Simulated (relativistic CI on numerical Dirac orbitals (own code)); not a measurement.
Method of calculation: Dirac-Coulomb-Breit CI, separate exchange-only KLI orbitals for each configuration, a model potential for QED, unscaled Slater integrals (own radial code, finite nucleus).

The strongest absorption lines from the ground level of an ion, among the configurations computed and to levels below about 440 eV (vacuum wavelength in nm, gf): 3.1550 (1.5), 3.6584 (4.7), 3.6598 (2.3), 3.6827 (2.9), 4.4641 (13), 4.4693 (25), 4.4877 (18), 5.5122 (1.5).

(1) Which ion is it?
A. Cn³⁵⁺
B. Og⁴¹⁺
C. Mc³⁸⁺
D. Mt³²⁺

Answers

(1) A. Cn³⁵⁺ has 77 electrons and the ground level 5s²5p⁶5d⁹ ²D5/2; the strongest line goes to 5s²5p⁶5d⁸5f ²F°7/2. The pattern of lines fixes the number of electrons, and along that sequence the line energies rise steadily with the charge (about as its square where n changes within one kind of shell, about linearly where n is kept but much faster in heavy ions where fine structure, which grows about as Z⁴, sets the gap, and irregularly where shells cross), which fixes Z. Configurations outside the model, such as inner-shell arrays, can give stronger lines. At this charge energies of transitions that change n are usually good to better than 1 %, and those within a shell (Δn = 0) to a few per cent.

LS names give the leading component of a level, which can be under half, so a name can repeat, a term be missing and a line seem to break the LS rules.

Timing: the calculation behind this took 2.7 s (wall time) on one thread of Arm Neoverse V2. The host was shared, so the time is rough.
